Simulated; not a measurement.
Al(SMe2)H3 (C2H9AlS). Total charge 0; singlet. Geometry r2SCAN-D4/def2-SVP, basis def2-TZVP.

```
run  HOMO (eV)  LUMO (eV)
  A      -9.83       1.76
  B      -7.77       0.15
  C      -6.33      -1.02
  D      -7.58      -0.03
  E      -6.39      -1.19
  F     -10.04       2.11
```

Task: The runs used LDA (SPW92), PBE, PBE0, r2SCAN0, ωB97M-V, ωB97X-V. Estimate which is which.

Result: A ωB97M-V (range-separated); B r2SCAN0 (25 % exact exchange); C PBE (0 % exact exchange); D PBE0 (25 % exact exchange); E LDA (SPW92) (0 % exact exchange); F ωB97X-V (range-separated). Exact exchange lowers occupied and raises empty levels; among semilocal functionals meta-GGAs tend to open the gap a little, and such runs are hard to tell apart. The gap grows from 5.20 eV (LDA (SPW92)) to 12.15 eV (ωB97X-V).

Cost: 6 timed runs behind this (inputs of 13 atoms) took 1.1 to 7.5 s of wall time each (median 3.1 s), on 4 threads of Arm Neoverse V1. The hosts were shared, and the program was a development build.
